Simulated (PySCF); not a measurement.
## From a computed spectrum to the compound

A species of 3 atoms with charge 3 has these harmonic modes (PBE0, small Gaussian bases with core potentials, PySCF 2.14.0):

```json
{"cm⁻¹": "254", "km/mol": "15.4", "symmetry": "σ+"}
{"cm⁻¹": "258", "km/mol": "0.0", "symmetry": "π"}
{"cm⁻¹": "258", "km/mol": "0.0", "symmetry": "π"}
{"cm⁻¹": "2410", "km/mol": "1.4", "symmetry": "σ+"}
```

Question: Which species is it, and in which structure?

Answer: [Nd(CO)]3+ (singlet in the valence; each metal's 4f electrons, 3 of them, lie in its core potential, out of spins and levels):
```xyz
3

Nd    0.0000    0.0000   -0.5408
C     0.0000    0.0000    2.1066
O     0.0000    0.0000    3.2180
```
Ideal gas at 298.15 K and 1 bar: S = 281.0 J/(mol K), Cp = 51.1 J/(mol K), H − H(0 K) = 12.4 kJ/mol (rigid rotor, harmonic modes, spin degeneracy alone, that of the 4f electrons in the core included). An lcecp potential fixes the number of 4f electrons, so in runs with it no electron can move into or out of that shell.
 This is one of several that fit.
